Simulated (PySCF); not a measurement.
Cl$_{2}$In (SMILES [Cl][In+][Cl]), charge +1, singlet, geometry from GFN2-xTB (such geometries of metal compounds can be far from the true shape) (all electrons, no relativity).

PySCF was given this input:
```python
from pyscf import gto, scf, dft

mol = gto.M(
    atom='''
In    0.00000000    0.00000000    0.00000000
Cl    0.00000000    0.00000000    2.29969147
Cl   -0.00000000   -0.00000000   -2.29969147
''',
    basis='sto-3g',
    charge=1,
    verbose=4,
)

mf = dft.RKS(mol)
mf.xc = 'm062x'
mf.kernel()
mf.analyze()
```

What does this run give for the HOMO-LUMO gap, nuclear repulsion energy, HOMO energy, number of basis functions, total energy?


```json
{
 "HOMO-LUMO gap": "8.21 eV",
 "nuclear_repulsion_energy": "416.6104 Eh",
 "HOMO energy": "-14.57 eV",
 "number_of_basis_functions": "45",
 "total_energy": "-6595.353031 Ha"
}
```
